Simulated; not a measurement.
Values are calculated unless marked as measured or tabulated.
Species: Ar4+. Configuration: [Ne] 3s2 3p2.

Code: a radial shooting solver on a logarithmic mesh with Libxc functionals. Model: non-relativistic Kohn-Sham, TPSS, spin-polarised, spherical densities, point nucleus; open shells are filled with parallel spins first; meta-GGA in the generalised Kohn-Sham scheme.

Energy parts (eV):
| part | energy |
|---|---|
| total | -14212.389 |
| kinetic | 14199.155 |
| electron-nucleus | -32895.516 |
| Hartree | 5273.596 |
| exchange-correlation | -789.623 |

Orbitals (lengths in bohr, moments of r in powers of bohr; r(90%) holds 90 % of the orbital's charge):
\begin{tabular}{lrrr}
orbital & occ. & eigenvalue (eV) & r(90%) \\ \hline
1s up & 1 & -3187.069 & 0.154 \\
1s down & 1 & -3186.470 & 0.154 \\
2s up & 1 & -364.7913 & 0.646 \\
2s down & 1 & -364.3118 & 0.645 \\
2p up & 3 & -299.0098 & 0.621 \\
2p down & 3 & -298.2707 & 0.620 \\
3s up & 1 & -83.3533 & 1.85 \\
3s down & 1 & -79.1420 & 1.87 \\
3p up & 2 & -67.1048 & 1.99 \\
3p down & 0 & -63.1712 & 2.03 \\
3d up & 0 & -43.4619 & 2.33 \\
3d down & 0 & -40.2375 & 2.42 \\
4s up & 0 & -31.1559 & 4.02 \\
\end{tabular}

The highest occupied level is 3p up at -67.105 eV. Virial ratio -V/T = 2.00093.

Timing: the calculation behind this took 0.18 s (wall time) on one thread (processor not recorded).
